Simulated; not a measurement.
Stepwise reaction of `N[SiH2]C[SiH2]N` with hydrogen chloride, as a gas-phase model of exchange steps in deposition or etching. ΔE in kJ/mol.

Computed with an electronic-structure code on PBE0-D4/def2-TZVP structures; ΔE is electronic, products minus reactants. CCSD(T)/CBS is the MP2 limit (def2-TZVPP, def2-QZVPP) plus CCSD(T) − MP2 in def2-TZVPP, frozen cores. This one scheme is used for every species. Functionals use def2-TZVPP. B3LYP here is the variant with VWN-RPA as its local correlation; programs differ in this. Each species was taken in one conformer, which may not be the lowest.

| step | reaction | PBE-D4 | B3LYP-D4 | ωB97M-V | CCSD(T)/CBS |
| --- | --- | --- | --- | --- | --- |
| 1 | `N[SiH2]C[SiH2]N` + HCl → `N[SiH2]C[SiH2]Cl` + NH₃ | -48.9 | -46.2 | -47.3 | -49.2 |
| 2 | `N[SiH2]C[SiH2]Cl` + HCl → `Cl[SiH2]C[SiH2]Cl` + NH₃ | -54.4 | -50.5 | -51.2 | -51.8 |

By hand: ΔE of the 2 steps together at CCSD(T)/CBS.

(-49.2) + (-51.8) = -101.0 kJ/mol, or -50.5 kJ/mol a step.

In ΔE the steps differ by no more than 2.6 kJ/mol. All are downhill at CCSD(T)/CBS. PBE-D4 differs from CCSD(T)/CBS by -2.6 to 0.3 kJ/mol a step. Isolated molecules leave out the surface, adducts and barriers. Largest T1 diagnostic: 0.010.

Wall-clock times of runs on species here (2 to 15 atoms): B97M-V/def2-TZVPP single point (3 runs), 0.7 to 21 s each on 2 threads; PBE0-D4/def2-TZVP relaxation (5 runs), 0.65 to 46 s each on 2 to 4 threads, plus one NVIDIA H100 GPU for 2 of the runs. They ran on AMD EPYC 7R13 or Arm Neoverse V1 (where recorded). Some hosts and some GPUs were shared, and the program was a development build.
